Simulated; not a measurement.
Species: Lv. Configuration: [Rn] 5f14 6d10 7s2 7p3.5 7d0.5 (fractional occupations, a model configuration).

Method: scalar-relativistic Kohn-Sham, r2SCAN, spin-polarised, spherical densities, finite nucleus; open shells are filled with parallel spins first (spin-orbit coupling, left out, can overturn this in heavy ions); meta-GGA in the generalised Kohn-Sham scheme; Fermi nuclear charge, rms radius 6.12 fm (estimated from 0.836 A^(1/3) + 0.57 fm); computed with a radial shooting solver on a logarithmic mesh with Libxc functionals.

Energy parts (eV):
total: -1405521.65
kinetic: 1924767.40
electron-nucleus: -3802872.74
Hartree: 492440.76
exchange-correlation: -19857.06

Orbitals (lengths in bohr, moments of r in powers of bohr; <r^-3> diverges for s and p1/2; r(90%) holds 90 % of the orbital's charge):
orbital,occ.,eigenvalue (eV),r(90%),<r^-3>,<r^2>
1s up,1,-212207.0,0.0176,-,0.0001233
1s down,1,-212207.0,0.0176,-,0.0001233
2s up,1,-44058.67,0.0611,-,0.001783
2s down,1,-44058.67,0.0611,-,0.001783
2p up,3,-32180.01,0.0654,138400,0.001944
2p down,3,-32180.00,0.0654,138400,0.001944
3s up,1,-11944.66,0.149,-,0.01171
3s down,1,-11944.64,0.149,-,0.01171
3p up,3,-8786.723,0.168,37080,0.01455
3p down,3,-8786.710,0.168,37080,0.01455
3d up,5,-7010.130,0.160,3061,0.01255
3d down,5,-7010.118,0.160,3061,0.01255
4s up,1,-3494.942,0.307,-,0.05222
4s down,1,-3494.917,0.307,-,0.05222
4p up,3,-2473.666,0.352,10960,0.06784
4p down,3,-2473.644,0.352,10960,0.06784
4d up,5,-1796.294,0.372,858.1,0.07345
4d down,5,-1796.270,0.372,858.1,0.07345
4f up,7,-1187.645,0.363,200.8,0.06586
4f down,7,-1187.621,0.363,200.8,0.06586
5s up,1,-949.5790,0.594,-,0.2000
5s down,1,-949.5112,0.594,-,0.2000
5p up,3,-609.0098,0.696,3182,0.2727
5p down,3,-608.9598,0.696,3181,0.2727
5d up,5,-358.1268,0.794,224.5,0.3459
5d down,5,-358.0702,0.794,224.5,0.3458
5f up,7,-130.2792,0.955,40.60,0.4732
5f down,7,-130.1992,0.955,40.61,0.4731
6s up,1,-196.0265,1.18,-,0.7931
6s down,1,-195.8691,1.18,-,0.7938
6p up,3,-98.9976,1.49,701.5,1.238
6p down,3,-98.9425,1.49,700.1,1.238
6d up,5,-29.8105,2.08,33.22,2.274
6d down,5,-29.5479,2.04,33.83,2.210
7s up,1,-25.2067,2.85,-,4.388
7s down,1,-23.8136,2.75,-,4.144
7p up,3,-8.3292,4.24,72.82,9.468
7p down,0.5,-5.9966,4.45,72.41,10.15
7d up,0.5,-0.4197,20.9,0.1205,215.5

The highest occupied level is 7d up at -0.420 eV. The density falls to 0.001 e/bohr^3 at r = 4.71 bohr. Spin moment in Bohr magnetons: 3.

Time and hardware: the run behind this needed 0.51 s of wall time on one thread (processor not recorded).
